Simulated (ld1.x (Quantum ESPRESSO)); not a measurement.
Configuration tests for zirconium (Zr) (PAW)

```json
{
  "Element": "zirconium (Zr)",
  "Generator": "ld1.x (Quantum ESPRESSO) 7.5",
  "Type": "PAW",
  "Functional": "revPBE",
  "Relativity": "scalar-relativistic",
  "Frozen core": "[Ar] 3d10",
  "Valence charge": "12",
  "Reference configuration": "4s2 4p6 4d2 5s1.5 5p0 (charge +0.5)",
  "Partial waves": "4s (bound): rcut 2.05, rcutus 2.20 bohr; 5s (bound): rcut 2.05, rcutus 2.20 bohr; 4p (bound): rcut 2.20, rcutus 2.35 bohr; 5p (bound, empty): rcut 2.20, rcutus 2.35 bohr; 4d (bound): rcut 2.05, rcutus 2.85 bohr; 4d channel at 0.85 Ry: rcut 2.05, rcutus 2.85 bohr",
  "Local potential": "all-electron potential smoothed inside 2.80 bohr (lloc = -2)",
  "Core correction": "Bessel-smoothed model core inside 1.95 bohr",
  "Augmentation charge": "PSQ, inside the norm-conserving radii"
}
```

Energies are relative to the spin-unpolarised reference configuration 4s2 4p6 4d2 5s1.5 5p0; without spin polarisation the order of configurations can differ from experiment. Not all tests gave a result: test run stopped at test 7 of 7 (negative rho).

```
  valence configuration  charge  ΔE all-electron (eV)  error AE − PS (meV)
    4s2 4p6 4d2 5s2 5p0       0                -2.851                 +0.5
    4s2 4p6 4d2 5s1 5p0      +1                 4.214                 -0.6
    4s2 4p6 4d2 5s0 5p0      +2                17.011                 -2.4
4s2 4p6 4d2.5 5s1.5 5p0       0                -2.345                 -0.7
    4s2 4p6 4d2 5s0 5p1      +1                 7.893                 +0.8
    4s2 4p6 4d1 5s2 5p1       0                 0.139                 +1.6
```

Levels in the configuration 4s2 4p6 4d1 5s2 5p1:

```csv
level,all-electron (eV),pseudo (eV)
4s,-58.431,-58.440
4p,-36.186,-36.193
4d,-6.295,-6.297
5s,-5.832,-5.832
5p,-2.386,-2.387
```

Time and hardware: the run behind this took 3.8 s of wall time on one thread (processor not recorded).
